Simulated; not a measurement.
Values are calculated unless marked as measured or tabulated.
Species: Xe II. Configuration: [Kr] 4d9 5s2 5p6 (not the ground configuration). Code: a radial shooting solver on a logarithmic mesh with Libxc functionals. Model: scalar-relativistic Kohn-Sham, PBEsol, spin-unpolarised, spherical densities, finite nucleus; Fermi nuclear charge, rms radius 4.7859 fm.

Local quantities along the radius. ELF = 1/(1 + alpha^2) is the electron localisation function; alpha = (tau - tau_W)/tau_unif compares the Pauli kinetic energy density with that of the uniform gas; -r V(r) is the screened charge that the Kohn-Sham potential presents (atomic units); s = |grad rho|/(2 (3 pi^2)^(1/3) rho^(4/3)) is the reduced gradient; 4 pi r^2 rho is in e/bohr. tau is taken from the large components.

r (bohr)    ELF    alpha  -r V(r)       s  4 pi r^2 rho
0.001234  0.999  0.02366    53.68  0.7161         3.009
0.001646  0.999  0.02424    53.56  0.6377         4.886
0.002178  0.999  0.02556    53.41  0.5836         7.717
0.002882  0.999  0.02795    53.21  0.5474         11.96
0.003844  0.999  0.03207    52.93  0.5263         18.30
0.005086  0.999  0.03875    52.58  0.5199         26.77
0.00673   0.998  0.05010    52.12  0.5275         37.51
0.008904  0.995  0.07057    51.52  0.5500         49.67
0.01188   0.988   0.1122    50.73  0.5906         61.48
0.01571   0.961   0.2002    49.75  0.6471         69.00
0.02079   0.859   0.4051    48.53  0.7081         69.87
0.02773   0.569   0.8700    46.96  0.7169         64.86
0.03669   0.334    1.414    45.09  0.5639         61.39
0.04855   0.394    1.240    42.88  0.3348         68.12
0.06475   0.654   0.7270    40.20  0.2926         84.09
0.08567   0.750   0.5769    37.15  0.4030         91.12
0.1134    0.565   0.8780    33.71  0.5154         78.39
0.15      0.323    1.448    29.92  0.3823         65.18
0.2       0.545   0.9143    25.86  0.2157         72.72
0.2647    0.761   0.5604    21.86  0.3747         74.30
0.3502    0.571   0.8662    18.02  0.6575         47.01
0.4671    0.196    2.027    14.27  0.4414         25.97
0.618     0.641   0.7477    11.07  0.2231         28.80
0.8177    0.733   0.6041    8.171  0.5059         24.63
1.091     0.365    1.319    5.763  0.7565         12.16
1.443     0.334    1.413    4.096  0.5246         7.024
1.909     0.765   0.5545    2.981  0.5913         5.353
2.526     0.798   0.5035    2.227   1.064         2.762
3.37      0.494    1.012    1.688   2.187        0.7311
4.458     0.084    3.306    1.431   5.204       0.09862
5.899     0.003    18.56    1.236   16.41      0.005656

On this mesh the ELF has minima near r = 0.042, 0.15, 0.47, 1.2 bohr, which separate the shells, and maxima near 0.086 (0.75), 0.26 (0.76), 0.71 (0.76), 2.2 (0.82).

The run behind this took 0.11 s on one thread (processor not recorded).
